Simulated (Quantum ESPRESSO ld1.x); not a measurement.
Input (ld1.x (Quantum ESPRESSO 7.5)):

```
 &input
    atom='Np',
    iswitch=1,
    rel=2,
    dft='PZ',
    config='[Ar] 3d8 4s0 4p0',
    rel_dist='average',
    verbosity='high',
    lsmall=.true.,
    prefix='ld1',
    max_out_wfc=37,
    file_charge='ld1.rho',
 /
```

Command: `OMP_NUM_THREADS=1 ld1.x < ld1.in > ld1.out`

Output (excerpt):

```
     Program LD1 v.7.5 starts

     --------------------------- All-electron run ----------------------------

     dirac relativistic calculation

     atomic number is 93.00
     dft =PZ   lsd =0 sic =0 latt =0  beta=0.20 tr2=1.0E-14
     Exchange-correlation= PZ
                           (   1   1   0   0   0   0   0)
     mesh =2143 r(mesh) =  99.82319 a.u. xmin = -8.00 dx = 0.00800
     1 Ry =  13.60569312 eV, c = 137.03599908

     n l j   nl                  e(Ry)          e(Ha)          e(eV)
     Spin orbit split results
     1 0 0.5 1S 1( 2.00)   -9080.775251074   -4540.387625537-123550.2413850
     2 0 0.5 2S 1( 2.00)   -1974.706333139    -987.353166570 -26867.2483767
     2 1 0.5 2P 1( 2.00)   -1919.103907102    -959.551953551 -26110.7388312
     2 1 1.5 2P 1( 4.00)   -1619.939614405    -809.969807202 -22040.4012714
     3 0 0.5 3S 1( 2.00)    -726.420750843    -363.210375421  -9883.4578141
     3 1 0.5 3P 1( 2.00)    -702.762827280    -351.381413640  -9561.5753662
     3 1 1.5 3P 1( 4.00)    -628.718527689    -314.359263845  -8554.1513485
     3 2 1.5 3D 1( 3.20)    -594.008771546    -297.004385773  -8081.9010580
     3 2 2.5 3D 1( 4.80)    -578.606098093    -289.303049047  -7872.3370097
     4 0 0.5 4S 1( 0.00)    -368.622593492    -184.311296746  -5015.3658853
     4 1 0.5 4P 1( 0.00)    -358.318734220    -179.159367110  -4875.1747380
     4 1 1.5 4P 1( 0.00)    -331.083957475    -165.541978738  -4504.6267234
     Averaged results
     1 0     1S 1( 2.00)   -9080.775251074   -4540.387625537-123550.2413850
     2 0     2S 1( 2.00)   -1974.706333139    -987.353166570 -26867.2483767
     2 1     2P 1( 6.00)   -1719.661045304    -859.830522652 -23397.1804580
     3 0     3S 1( 2.00)    -726.420750843    -363.210375421  -9883.4578141
     3 1     3P 1( 6.00)    -653.399960886    -326.699980443  -8889.9593544
     3 2     3D 1( 8.00)    -584.767167474    -292.383583737  -7956.1626291
     4 0     4S 1( 0.00)    -368.622593492    -184.311296746  -5015.3658853
     4 1     4P 1( 0.00)    -340.162216390    -170.081108195  -4628.1427282

     final scf error:  9.2E-16 reached in  17 iterations

     Etot =  -48976.523811 Ry,  -24488.261905 Ha, -666359.553201 eV

     Ekin =   62052.448189 Ry,   31026.224094 Ha,  844266.567584 eV
     Encl = -117130.229693 Ry,  -58565.114847 Ha,-1593637.960629 eV
     Eh   =    6690.836733 Ry,    3345.418367 Ha,   91033.471330 eV
     Exc  =    -589.579040 Ry,    -294.789520 Ha,   -8021.631486 eV

     normalization and overlap integrals

     s(1S/1S) =  1.000000  <r> =   0.0134  <r2> =    0.0003  r(max) =   0.0079
     LC norm =  0.86911007 + SC norm =  0.13088993 =  1.00000000
     s(2S/2S) =  1.000000  <r> =   0.0554  <r2> =    0.0037  r(max) =   0.0476
     LC norm =  0.96891127 + SC norm =  0.03108873 =  1.00000000
     s(2P/2P) =  1.000000  <r> =   0.0448  <r2> =    0.0025  r(max) =   0.0346
     LC norm =  0.96883362 + SC norm =  0.03116638 =  1.00000000
     s(2P/2P) =  1.000000  <r> =   0.0550  <r2> =    0.0037  r(max) =   0.0429
     LC norm =  0.97370618 + SC norm =  0.02629382 =  1.00000000
     s(3S/3S) =  1.000000  <r> =   0.1408  <r2> =    0.0228  r(max) =   0.1326
     LC norm =  0.98870010 + SC norm =  0.01129990 =  1.00000000
     s(3P/3P) =  1.000000  <r> =   0.1317  <r2> =    0.0203  r(max) =   0.1224
     LC norm =  0.98877283 + SC norm =  0.01122717 =  1.00000000
     s(3P/3P) =  1.000000  <r> =   0.1485  <r2> =    0.0256  r(max) =   0.1391
     LC norm =  0.99011881 + SC norm =  0.00988119 =  1.00000000
     s(3D/3D) =  1.000000  <r> =   0.1272  <r2> =    0.0188  r(max) =   0.1068
     LC norm =  0.99031426 + SC norm =  0.00968574 =  1.00000000
     s(3D/3D) =  1.000000  <r> =   0.1321  <r2> =    0.0202  r(max) =   0.1112
     LC norm =  0.99064545 + SC norm =  0.00935455 =  1.00000000
     s(4S/4S) =  1.000000  <r> =   0.2737  <r2> =    0.0846  r(max) =   0.2746
     LC norm =  0.99454546 + SC norm =  0.00545454 =  1.00000000
     s(4P/4P) =  1.000000  <r> =   0.2673  <r2> =    0.0814  r(max) =   0.2680
     LC norm =  0.99461961 + SC norm =  0.00538039 =  1.00000000
     s(4P/4P) =  1.000000  <r> =   0.2903  <r2> =    0.0958  r(max) =   0.2927
     LC norm =  0.99506968 + SC norm =  0.00493032 =  1.00000000

     LC charge = 25.34805953 + SC charge =  0.65194047 = 26.00000000

     ------------------------ End of All-electron run ------------------------
```

Run on one thread of a shared host, so times are rough (Intel(R) Xeon(R) Processor @ 2.60GHz): 0.58 s of CPU time, 0.84 s wall, 17 iterations on 2143 mesh points.
